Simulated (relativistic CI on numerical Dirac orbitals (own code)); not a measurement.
Electric-dipole lines of Bh LXVIII

Method of calculation: Dirac-Coulomb-Breit CI, orbitals from a KLI potential per configuration, a model potential for QED, unscaled Slater integrals (own radial code, finite nucleus).

Configuration list (outside the closed core [Ar] 3d10): 4s2 4p6 4d4, 4s2 4p6 4d3 4f, 4s2 4p5 4d5, 4s 4p6 4d5, 4s 4p6 4d4 4f, 4s2 4p6 4d2 4f 5s, 4s2 4p6 4d3 5s, 4s2 4p6 4d3 5p, 4s2 4p6 4d3 5d, 4s2 4p6 4d2 5s 5p, 4s2 4p6 4d3 5g, 4p6 4d6, 4p5 4d7, 4s2 4p6 4d2 5s2, 4s2 4p6 4d 4f 5s2, 4s 4p6 4d2 4f 5s2, 4s2 4p6 4d 5s2 5p. Double excitations out of closed p, d and f shells are left out; levels of such configurations are missing from the list, as are those of other unlisted configurations, and high levels can miss mixing partners.

```csv
λ vac (nm),Lower,Upper,A (s⁻¹),gf,Branching (%)
2.3852,4s2 4p6 4d4 1G_4 [3],4s2 4p6 4d3 4f 1G°_4 [134],4.32e+12,3.32e+00,44.9
2.3883,4s2 4p6 4d4 1D_2 [4],4s2 4p6 4d3 4f 3F°_3 [136],3.22e+12,1.93e+00,30.6
2.3906,4s2 4p6 4d4 5D_1 [2],4s2 4p6 4d3 4f 3D°_2 [121],4.31e+12,1.84e+00,45.8
2.3917,4s2 4p6 4d4 3P_0 [1],4s2 4p6 4d3 4f 3D°_1 [45],1.16e+13,3.00e+00,99.9
2.3970,4s2 4p6 4d4 3F_3 [5],4s2 4p6 4d3 4f 3F°_3 [136],6.70e+12,4.04e+00,63.7
2.4002,4s2 4p6 4d4 5D_1 [2],4s2 4p6 4d3 4f 5F°_1 [116],1.11e+13,2.88e+00,97.2
2.4009,4s2 4p6 4d4 1D_2 [4],4s2 4p6 4d3 4f 3D°_2 [133],5.18e+12,2.24e+00,57.9
2.4070,4s2 4p6 4d4 1D_2 [4],4s2 4p6 4d3 4f 3D°_1 [132],7.36e+12,1.92e+00,97.4
2.4070,4s2 4p6 4d4 3F_3 [5],4s2 4p6 4d3 4f 1G°_4 [134],5.20e+12,4.07e+00,54.1
2.4097,4s2 4p6 4d4 3F_3 [5],4s2 4p6 4d3 4f 3D°_2 [133],3.05e+12,1.33e+00,34.1
2.4117,4s2 4p6 4d4 1G_4 [3],4s2 4p6 4d3 4f 3G°_4 [124],1.49e+12,1.17e+00,69.6
2.4207,4s2 4p6 4d4 1G_4 [3],4s2 4p6 4d3 4f 3I°_5 [122],2.40e+12,2.32e+00,82.6
2.4330,4s2 4p6 4d4 1G_4 [3],4s2 4p6 4d3 4f 3G°_5 [119],6.81e+12,6.65e+00,97.2
2.4356,4s2 4p6 4d4 1G_4 [3],4s2 4p6 4d3 4f 3F°_4 [118],3.56e+12,2.85e+00,54.3
2.4536,4s2 4p6 4d4 3F_3 [5],4s2 4p6 4d3 4f 3D°_2 [121],3.43e+12,1.55e+00,36.5
2.4584,4s2 4p6 4d4 3F_3 [5],4s2 4p6 4d3 4f 3F°_4 [118],2.94e+12,2.39e+00,44.8
2.4656,4s2 4p6 4d4 1D_2 [4],4s2 4p6 4d3 4f 3G°_3 [111],2.40e+12,1.53e+00,49.6
2.5643,4s2 4p6 4d4 5D_1 [2],4s2 4p6 4d3 4f 3P°_2 [93],2.04e+12,1.01e+00,61.5
2.5998,4s2 4p6 4d4 1G_4 [3],4s2 4p6 4d3 4f 3G°_3 [95],1.70e+12,1.21e+00,66.4
2.7252,4s2 4p6 4d4 1I_6 [11],4s2 4p5 4d5 3G°_5 [200],1.62e+12,1.99e+00,65.7
```

Terms are leading LS components. Brackets give the number of a level in order of energy, since labels repeat. The list gives strong lines, with weight on those to low levels, without lines whose two gauges differ by over a factor of 2.5, among the lowest 200 of 2363 levels, so that lines to higher ones, which can be the strongest, are missing. Levels whose partners in the same complex of configurations lie outside the list can be far off, and so can their lines. Rates are taken at the computed energies, electric ones in the length gauge.

At this charge energies of transitions that change n are usually good to better than 1 %, and those within a shell (Δn = 0) to a few per cent.

LS names give the leading component of a level, which can be under half, so a name can repeat, a term be missing and a line seem to break the LS rules.

Run time: the run behind this took 2 s of wall time on one thread of Intel Xeon Platinum 8375C (Ice Lake). The host was shared, so the time is rough.
